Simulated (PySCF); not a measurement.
A GIAO shielding run with PySCF (density fitting, scalar relativity only through the core potential, gas phase) on In(OMe2)2H3 ([H][In]([H])([H])(<-[O](C)C)<-[O](C)C, C4H15InO2):

```
$ OMP_NUM_THREADS=1 python probes_run.py task.json out

{"job": {"kind": "nmr", "xc": "PBE0", "basis": {"default": "pcSseg-1", "In": "def2-TZVP"}}, "charge": 0, "multiplicity": 1}
In     0.205623    -0.021946     0.007435
O      0.170852     0.108451     2.510368
C     -1.090405    -0.044928     3.105288
C      0.958560     1.111030     3.096056
H     -1.613088    -0.847394     2.568178
H     -1.685884     0.884005     3.033831
H     -0.991965    -0.325277     4.169707
H      0.467871     2.099821     3.030889
H      1.160753     0.882161     4.158166
H      1.908888     1.146878     2.548186
O      0.199618    -0.116699    -2.489698
C     -1.048632     0.030579    -3.113191
C      1.020817    -1.086446    -3.084705
H     -1.601730     0.804713    -2.565249
H     -1.626234    -0.911972    -3.087625
H     -0.927474     0.346588    -4.165169
H      0.551565    -2.086969    -3.054102
H      1.238787    -0.825793    -4.136154
H      1.961462    -1.115487    -2.519335
H      1.946583     0.058757     0.018331
H     -0.761744     1.433664    -0.059437
H     -0.608252    -1.568768     0.071238
```

Hardware: 1 thread of an AMD EPYC, shared host. The job also computes population analyses, field gradients.

Q: How large is the calculation?

A: 76 electrons, 227 basis functions and 1153 auxiliary functions.

Q: How long does it take, and how much memory does it need?

A: 2.4 min of wall time, with 12 SCF cycles and 4 response iterations; peak memory 1.2 GiB. Times on a shared host scatter by some tens of per cent.

Q: And these other runs on the same molecule and hardware: GIAO shielding at KT2/pcSseg-1 (def2-TZVP on In)?

A: KT2/pcSseg-1 (def2-TZVP on In): 227 functions, 2.8 min.
